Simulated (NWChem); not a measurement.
# C₂H₆InN; SMILES of its parts C(#N)C.[InH3]

```xyz
10

In     1.1151     0.0725     0.4764
H      1.4368    -1.6309     0.3352
H      1.7299     1.1557    -0.7378
H      0.6487     0.7164     2.0236
C     -3.4999    -0.2338    -1.5199
C     -2.1824    -0.1312    -0.9259
N     -1.1336    -0.0520    -0.4536
H     -3.7982    -1.2899    -1.5857
H     -3.4900     0.1996    -2.5300
H     -4.2319     0.3080    -0.9044
```
Atoms are numbered in this order, from 1.

Program: NWChem. STO-3G and 3-21G are far too small for this property and stand as cheap habits. Coordinates come from a PBE0/def2-SVP optimisation. Not confirmed as a minimum by frequencies. def2 effective core potentials on In; no spin-orbit coupling. Field at 589 nm.

For level B3LYP/STO-3G (all-electron, non-relativistic):

* **isotropic polarisability (bohr³)**: 34.2
* **anisotropy (bohr³)**: 35.3

### Question
Estimate the same quantities for level B3LYP/def2-SVP (core potentials).

### Answer
| Property | Result |
|---|---|
| isotropic polarisability (bohr³) | 64.5 |
| anisotropy (bohr³) | 24.7 |
